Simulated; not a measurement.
Species: Fm25+. Configuration: [Xe] 4f14 5d7 (the NIST ground configuration). All-electron calculation, Dirac Kohn-Sham, PBE, spin-unpolarised, spherical densities, finite nucleus; open shells fill j = l - 1/2 first; Fermi nuclear charge, rms radius 5.89 fm (estimated from 0.836 A^(1/3) + 0.57 fm). Program: a radial shooting solver on a logarithmic mesh with Libxc functionals.

Normalised radial functions P(r) = r R(r) (large component), r in bohr:

r           4f7/2    5d3/2
0.0005009  0.0000   0.0000
0.0006522  0.0000   0.0001
0.0008493  0.0000   0.0001
0.001106   0.0000   0.0002
0.00144    0.0000   0.0003
0.00189    0.0000   0.0006
0.002461   0.0000   0.0010
0.003205   0.0000   0.0018
0.004173   0.0000   0.0032
0.005434   0.0001   0.0059
0.007075   0.0001   0.0108
0.009213   0.0004   0.0198
0.012      0.0011   0.0361
0.01562    0.0027   0.0647
0.0205     0.0071   0.1150
0.0267     0.0176   0.1930
0.03477    0.0415   0.3059
0.04527    0.0934   0.4474
0.05895    0.1978   0.5822
0.07676    0.3886   0.6321
0.09995    0.6966   0.4886
0.1301     1.1167   0.0850
0.1695     1.5659  -0.4770
0.2224     1.8797  -0.8679
0.2896     1.8566  -0.6649
0.3771     1.4730   0.1586
0.4911     0.9014   1.1003
0.6395     0.4015   1.4823
0.8327     0.1192   1.1224
1.084      0.0209   0.5045
1.412      0.0019   0.1250
1.838      0.0001   0.0146

4f7/2: eigenvalue -1181.1 eV, 0 radial nodes, <r> = 0.303 bohr, 90 % of the charge inside 0.464 bohr. 5d3/2: eigenvalue -717.72 eV, 2 radial nodes at r = 0.136, 0.362 bohr, <r> = 0.657 bohr, 90 % of the charge inside 0.933 bohr.

Timing: the calculation behind this took 0.15 s on one thread of Arm Neoverse V2. The host was shared with other jobs, which can slow a run.
